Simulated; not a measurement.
Computed order of ionisation of polonium. At each step one electron was removed from each of the four highest sub-shells of the ion before, moves of one valence electron (up to charge 6) and mostly the configuration listed by NIST too were tried, and the lowest configuration was kept. Calculated with a radial shooting solver on a logarithmic mesh with Libxc functionals: Dirac Kohn-Sham, relativistic LDA (MacDonald-Vosko exchange, VWN5 correlation), spin-unpolarised, spherical densities, finite nucleus; Fermi nuclear charge, rms radius of each element as measured or else 0.836 A^(1/3) + 0.57 fm. Sub-shells are occupied by j as written (lower j first in brackets).

species    lowest configuration found  NIST configuration  margin to the next tried (eV)  IE (eV)  NIST IE (eV)       kind
Po            [Hg] 6p(1/2: 2, 3/2: 2)                same                              -    8.416         8.418       exp.
Po+           [Hg] 6p(1/2: 2, 3/2: 1)                same                          2.804   15.996            19  semi-emp.
Po2+          [Hg] 6p(1/2: 2, 3/2: 0)                same                          3.202   27.926            27  semi-emp.
Po3+          [Hg] 6p(1/2: 1, 3/2: 0)                same                         10.844   37.708            36     theory
Po4+                             [Hg]                same                         11.445   60.015            57     theory
Po5+               [Xe] 4f14 5d10 6s1                same                         12.122   71.901            69     theory
Po6+                   [Xe] 4f14 5d10                same                         22.835   109.10           108     theory
Po7+     [Xe] 4f14 5d(3/2: 4, 5/2: 5)                same                          3.859   127.93           125     theory
Po8+     [Xe] 4f14 5d(3/2: 4, 5/2: 4)                same                          4.047   147.42           146     theory
Po9+     [Xe] 4f14 5d(3/2: 4, 5/2: 3)                same                          4.239   167.50           166     theory
Po10+    [Xe] 4f14 5d(3/2: 4, 5/2: 2)                same                          4.434   188.15           186     theory
Po11+    [Xe] 4f14 5d(3/2: 4, 5/2: 1)                same                          4.633   209.34           209     theory
Po12+    [Xe] 4f14 5d(3/2: 4, 5/2: 0)                same                          4.834   236.07           235     theory
Po13+    [Xe] 4f14 5d(3/2: 3, 5/2: 0)                same                         71.301   258.67           257     theory

Reference values: NIST Atomic Spectra Database (exp. = measured, semi-emp. = semi-empirical, theory = theoretical value adopted there). Spin polarisation and multiplet splitting are left out, so open shells lie too high by an amount that depends on their filling.

Beside tabulated values, note that spin-unpolarised runs miss the spin-polarisation part of the exchange energy of open shells.

Run times: 15 timed runs behind this took 0.2 to 5.5 s of wall time each (median 0.2 s), on one thread (processor not recorded).
